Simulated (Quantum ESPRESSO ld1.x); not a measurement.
Values are calculated unless marked as measured or tabulated.
Problem. These are the eigenvalues of the occupied orbitals of an atom or ion with whole-number occupations (eV). Level of theory: Dirac Kohn-Sham, relativistic LDA (MacDonald-Vosko exchange, VWN5 correlation), spin-unpolarised, spherical densities, point nucleus (ld1.x of Quantum ESPRESSO 7.5).

orbital  eigenvalue
1s1/2       -134341
2s1/2      -25728.6
2p1/2      -24850.0
2p3/2      -19665.8
3s1/2      -6626.81
3p1/2      -6230.13
3p3/2      -5013.76
3d3/2      -4407.52
3d5/2      -4168.90
4s1/2      -1747.18
4p1/2      -1565.51
4p3/2      -1237.86
4d3/2      -955.064
4d5/2      -895.975
4f5/2      -521.354
4f7/2      -505.086
5s1/2      -397.310
5p1/2      -323.399
5p3/2      -239.615
5d3/2      -132.579
5d5/2      -120.107
6s1/2      -55.9054
6p1/2      -34.3057
6p3/2      -21.5450
5f5/2       -4.9792
7s1/2       -4.2092
5f7/2       -3.3897

Which element is it, and in what charge state? The configuration may be excited. Open shells, if any, are shared by 2j + 1.

Solution. Z = 98, californium, charge 0: Cf in [Xe] 4f14 5d10 5f11 6s1 6p6 7s2. The list shows which subshells hold electrons but not how many an open one holds; the 1s level, -4936.9 hartree, gives Z - s = 99.4 by -(Z - s)^2/2, which with screening and relativity narrows Z to a few neighbours, and the depths of the outer levels then fix element, charge and occupations together.

Time and hardware: the calculation behind this took 0.91 s (wall time) on one thread (processor not recorded).
